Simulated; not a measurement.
Starting geometry of a relaxation: GeF3(OH), start shape: square pyramidal with the centre at the apex.

```xyz
6

Ge     0.0000     0.4244     0.5452
F      1.6371     0.4244    -0.2182
F      0.0000     2.0615    -0.2182
F     -1.6371     0.4244    -0.2182
O      0.0000    -1.2959    -0.2570
H      0.0000    -2.0389     0.3665
```
Charge 0, spin multiplicity 1.

The numbers are results of B3LYP (VWN5)/def2-TZVP, restricted, not measurements.

After 15 energy evaluations the energy has fallen by 116.1 kcal/mol and the intended bonds are there, in a shape that is tetrahedral. The end point (Cs): first-order saddle, 77i cm⁻¹. The lowest imaginary mode moves mainly H6. The symmetry of the start probably held the run here.
Displaced along the imaginary mode, the structure relaxes by a further 0.10 kcal/mol and now the bonds are those of the previous point, in a shape that is tetrahedral (now against before: another conformation, F–Ge–O–H torsions 60/61/180° against 0/121°). The end point (Cs): minimum.

Final distances Ge1–F2 1.705 Å, Ge1–F3 1.714 Å, Ge1–F4 1.714 Å, Ge1–O5 1.739 Å; angles at Ge1 106, 108, 108, 109, 113, 113°.

Bonds are judged by distance (1.2 times the sum of covalent radii, 1.32 for bridging hydrogen, 1.5 where pieces are held stiffly; atoms across a flat four-ring of two O, N, S or halogen bridges, and doubly bridged s-block atoms, are not joined).
